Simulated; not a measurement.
Consider the ligand exchange at a Ga–C bond: `C[CH](N)[GaH2]` + H–F → `[F][GaH2]` + `CCN`.

Gas-phase electronic energies from the program, PBE0-D4/def2-TZVP geometries. CCSD(T)/CBS adds triple-zeta CCSD(T) − MP2 to the extrapolated MP2 energy (def2 sets, frozen cores). This one scheme is used for every species. Functionals use def2-TZVPP. B3LYP here is the variant with VWN-RPA as its local correlation; programs differ in this. For Ga outer-core shells are correlated without core-valence functions, which leaves a few kJ/mol of doubt a bond. Scalar relativity is left out up to krypton. Each species was taken in one conformer, which may not be the lowest. Close contacts that the SMILES don't draw, and that count in the energies: Ga···N 2.54 Å in `C[CH](N)[GaH2]`.

```tsv
level	ΔE (eV)
revPBE-D4	-1.23
r2SCAN-D4	-1.37
B3LYP-D4	-1.40
LC-ωPBE	-1.49
```

What does CCSD(T)/CBS give? (An estimate is asked.)

The calculation gave: -1.26 eV. The listed levels differ from it by 0.03, -0.11, -0.14, -0.23 eV.

Largest T1 diagnostic among the species: 0.014.

Leaving LDA and LC-ωPBE aside and taking each functional with its dispersion term where it has one, the values, not all of them listed here, spread over 0.28 eV, from BHLYP-D4 to revPBE-D4. LDA lies +0.21 eV from PBE without D4. From BLYP to BHLYP (50 % exact exchange), in def2-TZVPP and without D4, ΔE moves by −0.11 eV. In def2-TZVPP, CCSD(T) changes the Hartree–Fock value by +0.49 eV (the triples alone add +0.07 eV) and MP2 changes it by +0.52 eV.

CCSD(T)/CBS has its own doubt, a few kJ/mol and more with outer-core shells, so smaller differences from it don't rank the levels.

Wall-clock times of runs on species here (2 to 12 atoms): revPBE-D4/def2-TZVPP single point (4 runs), 0.15 to 3.7 s each on 2 threads; PBE0-D4/def2-TZVP vibrational analysis (4 runs), 1.2 s to 2 min each on 2 threads, plus one NVIDIA H100 GPU for one of the runs. The processor was AMD EPYC 7R13 (where recorded). Some hosts and some GPUs were shared with other jobs. The program was a development build.
